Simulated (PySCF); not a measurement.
**Distorted geometries of Tl(CH3)2(OH)**

Tl(CH3)2(OH) (singlet). PySCF 2.14.0, RKS PBE, Tl def2-SVP with ECP60, C def2-SVP, H def2-SVP, O def2-SVP; non-relativistic Hamiltonian with scalar-relativistic core potentials where named; density fitting; no spin-orbit coupling. Relaxed geometry:

```xyz
11

Tl    0.0261    0.1030    0.0469
C     2.1604   -0.5015    0.0566
H     2.4827   -0.6099   -0.9963
H     2.7609    0.2805    0.5566
H     2.2552   -1.4661    0.5876
C    -1.5028    1.6923   -0.0070
H    -1.9244    1.6989   -1.0293
H    -2.2832    1.3999    0.7184
H    -1.0740    2.6793    0.2416
O    -1.2434   -1.6364    0.1107
H    -0.6853   -2.4384    0.1044
```

Q: Order these distorted geometries by energy above the relaxed one, lowest first.
A.
```xyz
11

Tl    0.0061    0.1302    0.0602
C     2.1139   -0.5170    0.0554
H     2.4863   -0.5948   -1.0204
H     2.7952    0.2952    0.5806
H     2.3045   -1.4898    0.5279
C    -1.4592    1.7046   -0.0572
H    -1.9005    1.6870   -0.9999
H    -2.3003    1.4050    0.7909
H    -1.0898    2.6540    0.2238
O    -1.3089   -1.6269    0.1248
H    -0.6751   -2.4459    0.1038
```
B.
```xyz
11

Tl    0.0319    0.0783    0.0397
C     2.1549   -0.4860    0.0421
H     2.5201   -0.6427   -1.0342
H     2.7248    0.2938    0.6011
H     2.2972   -1.4312    0.5687
C    -1.4888    1.6915   -0.0204
H    -1.9494    1.6799   -1.0150
H    -2.2898    1.3789    0.7516
H    -1.0819    2.6877    0.1903
O    -1.2705   -1.6284    0.1244
H    -0.6764   -2.4202    0.1415
```
C.
```xyz
11

Tl    0.0302    0.0823    0.0659
C     2.1472   -0.5623    0.0590
H     2.4365   -0.6085   -0.9980
H     2.7969    0.3243    0.5889
H     2.2017   -1.4113    0.5686
C    -1.5013    1.7399   -0.0288
H    -1.8701    1.6788   -1.0011
H    -2.2474    1.4244    0.6859
H    -1.0990    2.7343    0.2289
O    -1.2556   -1.6974    0.1713
H    -0.6669   -2.5029    0.0494
```

A: B (0.11 eV), A (0.55 eV), C (0.60 eV).

Q: Which forces (eV/Å) act in the one that lies 0.11 eV up?

A: 
```
Tl  -0.26  0.30 -0.09
C    0.70  0.11 -0.87
H   -0.33  0.46  1.10
H   -0.05 -0.10 -0.46
H   -0.11 -0.51  0.28
C   -0.97 -0.73  1.11
H   -0.10 -0.06 -0.35
H    1.00  0.47 -0.89
H    0.14  0.20  0.16
O    0.42 -0.53  0.02
H   -0.43  0.39 -0.01
```
Forces carry noise of the integration grid, about 0.01 to 0.03 eV/Å.

No frequency check is given that shows the relaxed geometry to be a minimum.

Run times: 4 timed runs behind this (inputs of 11 atoms) took 6 s to 2.6 min of wall time each, on 2 threads of Arm Neoverse V1. The hosts were shared, so the times are rough.
